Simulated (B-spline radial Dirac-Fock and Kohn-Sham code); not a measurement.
# Scattering functions of Np⁶⁰⁺

System: neptunium as Np⁶⁰⁺ in the configuration [Ar] 3d10 4s2 4p3.

The run's input, task.json:

```json
{"items": [{
  "Z": 93,
  "q": 60,
  "cfg": [[1, 0, 2], [2, 0, 2], [2, 1, 6], [3, 0, 2], [3, 1, 6], [3, 2, 10], [4, 0, 2], [4, 1, 3]],
  "A": 237,
  "rrms": 5.7436,
  "do": ["scatter"],
  "s": [0.0, 0.05, 0.1, 0.15, 0.2, 0.25, 0.3, 0.35, 0.4, 0.45, 0.5, 0.6, 0.7, 0.8, 0.9, 1.0, 1.1, 1.2, 1.4, 1.6, 1.8, 2.0, 2.5, 3.0, 3.5, 4.0, 5.0, 6.0],
  "pz": [0, 0.1, 0.14, 0.2, 0.29, 0.41, 0.58, 0.82, 1.2, 1.6, 2.3, 3.3, 4.7, 6.7, 9.4, 13.0, 19.0, 27.0, 38.0, 54.0, 77.0],
  "hv_scatter": [1000, 2000, 8047.8, 10000, 100000, 200000, 500000, 1000000]
}]}
```

Command: `python xray_run.py task.json out`

Level of theory: Dirac-Fock densities; an atomic code on a B-spline grid. f₀ is the Fourier transform of the spherical electron density, S the Waller-Hartree incoherent function, and s = sin θ/λ.

```
s (Å⁻¹)      f₀       S
      0  33.000   0.000
   0.05  32.983   0.017
    0.1  32.934   0.070
   0.15  32.851   0.156
    0.2  32.736   0.275
   0.25  32.589   0.427
    0.3  32.411   0.609
   0.35  32.203   0.820
    0.4  31.966   1.057
   0.45  31.702   1.319
    0.5  31.412   1.602
    0.6  30.759   2.226
    0.7  30.021   2.909
    0.8  29.213   3.631
    0.9  28.349   4.377
      1  27.443   5.131
    1.1  26.509   5.882
    1.2  25.561   6.621
    1.4  23.666   8.044
    1.6  21.832   9.378
    1.8  20.108  10.619
      2  18.517  11.774
    2.5  15.130  14.337
      3  12.442  16.526
    3.5  10.283  18.433
      4   8.574  20.123
      5   6.346  22.941
      6   5.226  25.076
```

f₀ starts at the number of electrons, 33, and has fallen to half at s ≈ 2.30 Å⁻¹. The sum of ⟨r²⟩ over the electrons is 0.9038 bohr².

Values without a named source are computed, but for edge energies of neutral atoms, which are taken from tables.
